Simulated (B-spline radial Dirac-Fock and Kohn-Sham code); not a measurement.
Fm⁷⁺: non-radiative channels of the 4d3/2 vacancy

System: the Fm⁷⁺ ion in the configuration [Rn] 5f7.

Input of the calculation (task.json; shells as n, l, electrons):

```json
{"items": [{
  "Z": 100,
  "q": 7,
  "cfg": [[1, 0, 2], [2, 0, 2], [2, 1, 6], [3, 0, 2], [3, 1, 6], [3, 2, 10], [4, 0, 2], [4, 1, 6], [4, 2, 10], [4, 3, 14], [5, 0, 2], [5, 1, 6], [5, 2, 10], [5, 3, 7], [6, 0, 2], [6, 1, 6]],
  "A": 257,
  "rrms": 5.8852,
  "do": ["binding", "quiet", "decay"],
  "holes": ["K", "L1", "L2", "L3", "M1", "M2", "M3", "M4", "M5", "N1", "N2", "N3", "N4", "N5", "N6", "N7"]
}]}
```

Command: `python xray_run.py task.json out`

Model: independent-particle rates on relativistic LDA orbitals of the hole state (multipoles up to L = 3, Coulomb Auger matrix elements, transition energies from Dirac-Fock). Program: a B-spline atomic structure program. Kinetic energies are configuration averages from the vacuum level; the two-hole energies are estimated from single-hole states.

```csv
transition,kinetic energy (eV),width (meV),share (%)
N4-N6O3,51.62,895,16.6
N4-N7O3,69.69,58.9,1.1
N4-O1O2,95.69,16.3,0.3
N4-N6O4,180.5,907,16.9
N4-N6O5,195.7,950,17.7
N4-N7O4,198.2,952,17.7
N4-N7O5,213.8,39.3,0.7
N4-N6P1,289.9,199,3.7
N4-O1O4,319.2,84.1,1.6
N4-N6P2,322.0,165,3.1
N4-N6O6,338.3,57.1,1.1
N4-N6O7,340.7,55.4,1.0
N4-N6P3,344.8,170,3.2
N4-O2O4,406.0,63.3,1.2
N4-O3O4,501.1,129,2.4
N4-O4O4,628.9,87.4,1.6
N4-O4O5,643.6,170,3.2
N4-O4P1,735.3,16.5,0.3
N4-O4O6,785.6,56.0,1.0
N4-O4O7,787.2,78.2,1.5
N4-O4P3,789.8,25.9,0.5
```

Coster-Kronig rates are the weakest part of this model and often come out 1.5 to 2.5 times too large. The listed channels hold 96 % of the non-radiative rate. Summed by principal shells, of 5.38 eV in all: NNO 73.1 %, NOO 15.0 %, NNP 10.6 %, NOP 1.4 %.
